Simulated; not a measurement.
Molecular dynamics of C2H7ClFNSi

The input (input.yaml):

```yaml
crystal:
  periodic: [false, false, false]
  atoms:
    - { symbol: Si, position_ang: [0.3236, 0.7331, 1.1537] }
    - { symbol: F, position_ang: [2.2909, 0.8125, 0.8309] }
    - { symbol: "N", position_ang: [-0.1864, -0.3853, 0.0421] }
    - { symbol: C, position_ang: [-1.3828, -1.0706, -0.3507] }
    - { symbol: C, position_ang: [0.6595, 0.2607, -0.9552] }
    - { symbol: H, position_ang: [1.8072, 0.6447, -0.2764] }
    - { symbol: H, position_ang: [0.1496, 2.168, 1.0821] }
    - { symbol: Cl, position_ang: [0.2598, 0.0905, 3.0428] }
    - { symbol: H, position_ang: [-1.8984, -1.4413, 0.5332] }
    - { symbol: H, position_ang: [-1.113, -1.9133, -0.9905] }
    - { symbol: H, position_ang: [-2.0566, -0.4132, -0.9095] }
    - { symbol: H, position_ang: [1.0165, -0.502, -1.6595] }
    - { symbol: H, position_ang: [0.1301, 1.0162, -1.5428] }
magnetization:
  spin_polarized: true
basis:
  gaussian: { orbitals: STO-3G }
hamiltonian:
  xc: pbe0
  dispersion: d4
md:
  timestep: 0.5
  n_steps: 150
  ensemble: nve
  temperature: 1000.0
  initial_velocities: maxwell_boltzmann
  seed: 694632
```

Run as:

```bash
$ dft run input.yaml --threads 1 --pin off --max-ram 2048MiB --backend cpu --events-out ev --progress --plain --runs-dir out
```

It starts from a rough guess of a transition structure, not a stationary point.

Output, in part (warnings, step lines):

```
md step     0: t =     0.00 fs  T =  1000.0 K  F+E_penalty+E_count = -26469.15388307 eV  E_kin = 1.421860 eV  conserved = -26467.73202309 eV  (25 SCF iters)
[... lines left out ...]
Error: SIGTERM received: run cancelled behind 921 evaluations of the mean field
```

The steps, from the saved trajectory:

```json
{"time (fs)": "0.0", "T (K)": "1000", "potential energy less start (eV)": "0.000", "conserved less start (meV/atom)": "0.00"}
{"time (fs)": "1.5", "T (K)": "987", "potential energy less start (eV)": "0.020", "conserved less start (meV/atom)": "0.11"}
{"time (fs)": "3.0", "T (K)": "983", "potential energy less start (eV)": "0.027", "conserved less start (meV/atom)": "0.22"}
{"time (fs)": "4.5", "T (K)": "1086", "potential energy less start (eV)": "-0.124", "conserved less start (meV/atom)": "-0.18"}
{"time (fs)": "6.0", "T (K)": "1021", "potential energy less start (eV)": "-0.028", "conserved less start (meV/atom)": "0.18"}
{"time (fs)": "7.5", "T (K)": "1257", "potential energy less start (eV)": "-0.363", "conserved less start (meV/atom)": "0.12"}
{"time (fs)": "9.0", "T (K)": "1733", "potential energy less start (eV)": "-1.046", "conserved less start (meV/atom)": "-0.33"}
{"time (fs)": "10.5", "T (K)": "1855", "potential energy less start (eV)": "-1.216", "conserved less start (meV/atom)": "-0.02"}
{"time (fs)": "12.0", "T (K)": "1888", "potential energy less start (eV)": "-1.260", "conserved less start (meV/atom)": "0.19"}
{"time (fs)": "13.5", "T (K)": "2083", "potential energy less start (eV)": "-1.539", "conserved less start (meV/atom)": "0.10"}
{"time (fs)": "15.0", "T (K)": "2297", "potential energy less start (eV)": "-1.851", "conserved less start (meV/atom)": "-0.53"}
{"time (fs)": "16.5", "T (K)": "2074", "potential energy less start (eV)": "-1.523", "conserved less start (meV/atom)": "0.28"}
{"time (fs)": "18.0", "T (K)": "2155", "potential energy less start (eV)": "-1.646", "conserved less start (meV/atom)": "-0.27"}
{"time (fs)": "19.5", "T (K)": "2210", "potential energy less start (eV)": "-1.724", "conserved less start (meV/atom)": "-0.25"}
{"time (fs)": "21.0", "T (K)": "1998", "potential energy less start (eV)": "-1.418", "conserved less start (meV/atom)": "0.12"}
{"time (fs)": "22.5", "T (K)": "1935", "potential energy less start (eV)": "-1.326", "conserved less start (meV/atom)": "0.22"}
{"time (fs)": "24.0", "T (K)": "2128", "potential energy less start (eV)": "-1.604", "conserved less start (meV/atom)": "-0.03"}
{"time (fs)": "25.5", "T (K)": "2276", "potential energy less start (eV)": "-1.819", "conserved less start (meV/atom)": "-0.38"}
{"time (fs)": "27.0", "T (K)": "2216", "potential energy less start (eV)": "-1.726", "conserved less start (meV/atom)": "0.25"}
{"time (fs)": "28.5", "T (K)": "2346", "potential energy less start (eV)": "-1.920", "conserved less start (meV/atom)": "-0.45"}
{"time (fs)": "30.0", "T (K)": "2181", "potential energy less start (eV)": "-1.679", "conserved less start (meV/atom)": "0.01"}
{"time (fs)": "31.5", "T (K)": "1989", "potential energy less start (eV)": "-1.406", "conserved less start (meV/atom)": "0.03"}
{"time (fs)": "33.0", "T (K)": "1863", "potential energy less start (eV)": "-1.226", "conserved less start (meV/atom)": "0.06"}
{"time (fs)": "34.5", "T (K)": "1775", "potential energy less start (eV)": "-1.104", "conserved less start (meV/atom)": "-0.22"}
{"time (fs)": "36.0", "T (K)": "1539", "potential energy less start (eV)": "-0.764", "conserved less start (meV/atom)": "0.18"}
{"time (fs)": "37.5", "T (K)": "1562", "potential energy less start (eV)": "-0.802", "conserved less start (meV/atom)": "-0.16"}
{"time (fs)": "39.0", "T (K)": "1598", "potential energy less start (eV)": "-0.853", "conserved less start (meV/atom)": "-0.17"}
{"time (fs)": "40.5", "T (K)": "1513", "potential energy less start (eV)": "-0.729", "conserved less start (meV/atom)": "0.06"}
{"time (fs)": "42.0", "T (K)": "1515", "potential energy less start (eV)": "-0.734", "conserved less start (meV/atom)": "-0.13"}
{"time (fs)": "43.5", "T (K)": "1437", "potential energy less start (eV)": "-0.621", "conserved less start (meV/atom)": "0.01"}
{"time (fs)": "45.0", "T (K)": "1392", "potential energy less start (eV)": "-0.557", "conserved less start (meV/atom)": "0.06"}
{"time (fs)": "46.5", "T (K)": "1562", "potential energy less start (eV)": "-0.798", "conserved less start (meV/atom)": "0.08"}
{"time (fs)": "48.0", "T (K)": "1813", "potential energy less start (eV)": "-1.163", "conserved less start (meV/atom)": "-0.56"}
{"time (fs)": "49.5", "T (K)": "1695", "potential energy less start (eV)": "-0.984", "conserved less start (meV/atom)": "0.33"}
{"time (fs)": "51.0", "T (K)": "1872", "potential energy less start (eV)": "-1.243", "conserved less start (meV/atom)": "-0.19"}
{"time (fs)": "52.5", "T (K)": "1949", "potential energy less start (eV)": "-1.353", "conserved less start (meV/atom)": "-0.32"}
{"time (fs)": "54.0", "T (K)": "1671", "potential energy less start (eV)": "-0.956", "conserved less start (meV/atom)": "-0.10"}
{"time (fs)": "55.5", "T (K)": "1368", "potential energy less start (eV)": "-0.519", "conserved less start (meV/atom)": "0.33"}
{"time (fs)": "57.0", "T (K)": "1434", "potential energy less start (eV)": "-0.622", "conserved less start (meV/atom)": "-0.33"}
```

The run was cut off at its time limit. The conserved energy stayed within 0.57 meV per atom of its start (net change -0.52 meV per atom), so the integration is sound. The system heated up, since it started high on the potential surface and ran downhill. The run was cut off by its time limit. A run of 0.058 ps of so small a system gives no equilibrium averages. The orbitals stay closed-shell, which can raise the energy where a bond breaks towards radicals; this wasn't checked here. Limits of this set-up: minimal basis.

The step under study would form F2–H6, Si1–C5 and break Si1–F2, C5–H6. These pairs go: F2–H6 1.22 → 3.47 Å, Si1–C5 2.19 → 3.05 Å, Si1–F2 2.00 → 1.50 Å, C5–H6 1.39 → 1.06 Å. In the last frame they stand as before the step (other bonds may differ from the relaxed reactants and products). It ends as one piece, C2H7ClFNSi. Pairs count as bonded within 1.25 times the sum of covalent radii (0.12 Å more for H–H).

Last frame:

```xyz
13
Properties=species:S:1:pos:R:3
Si 0.707 0.819 1.124
F 2.182 1.083 1.069
N 0.204 -0.140 -0.270
C -1.131 -0.736 0.225
C 0.266 -0.230 -1.704
H 1.278 -0.193 -2.025
H -0.583 1.638 0.814
Cl -0.023 -0.120 3.139
H -1.236 -0.907 1.295
H -1.232 -1.730 -0.189
H -2.066 -0.226 -0.054
H -0.123 -1.179 -2.082
H -0.438 0.490 -2.183
```

Time of the run: 15 min on 1 CPU thread of a shared host.
